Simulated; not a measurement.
Values are calculated unless marked as measured or tabulated.
Species: Rf V. Configuration: [Rn] 5f13 6d1 (not the ground configuration).

Code: a radial shooting solver on a logarithmic mesh with Libxc functionals. Model: Dirac Kohn-Sham, LDA (Slater exchange, Perdew-Wang correlation), spin-unpolarised, spherical densities, finite nucleus; open shells are shared between the two j in proportion to 2j + 1; Fermi nuclear charge, rms radius 5.95 fm (estimated from 0.836 A^(1/3) + 0.57 fm).

Energy parts (hartree):
part                        energy
total                  -38690.7954
kinetic                 51304.3566
electron-nucleus      -103389.9181
Hartree                 13980.1381
exchange-correlation     -585.3720

Orbitals (lengths in bohr, moments of r in powers of bohr):
orbital     occ.  eigenvalue (hartree)   <1/r>
1s1/2          2             -5771.692   155.6
2s1/2          2             -1133.755   40.65
2p1/2          2             -1100.667   40.85
2p3/2          4             -836.6642   26.31
3s1/2          2             -298.2194   14.52
3p1/2          2             -282.4616   14.48
3p3/2          4             -219.7283   10.61
3d3/2          4             -194.8789   10.51
3d5/2          6             -183.2155   9.847
4s1/2          2             -82.44354   6.221
4p1/2          2             -74.96142   6.126
4p3/2          4             -57.62420   4.798
4d3/2          4             -45.83386   4.631
4d5/2          6             -42.83318   4.394
4f5/2          6             -27.28678   4.168
4f7/2          8             -26.43377   4.080
5s1/2          2             -20.82285   2.852
5p1/2          2             -17.63210   2.744
5p3/2          4             -12.94912   2.228
5d3/2          4              -8.27813   2.014
5d5/2          6              -7.59191   1.916
6s1/2          2              -4.41706   1.209
6p1/2          2              -3.39782   1.095
6p3/2          4              -2.58236  0.8823
5f5/2    5.57143              -2.33197   1.459
5f7/2    7.42857              -2.21662   1.419
6d3/2        0.4              -1.44584  0.6588
6d5/2        0.6              -1.37779  0.6272

The highest occupied level is 6d5/2 at -37.492 eV. The electron density at the nucleus is 1.711e+07 e/bohr^3. The density falls to 0.001 e/bohr^3 at r = 3.29 bohr.

Timing: the calculation behind this took 0.28 s of wall time on one thread of Arm Neoverse N1. The host was shared with other jobs, which can slow a run.
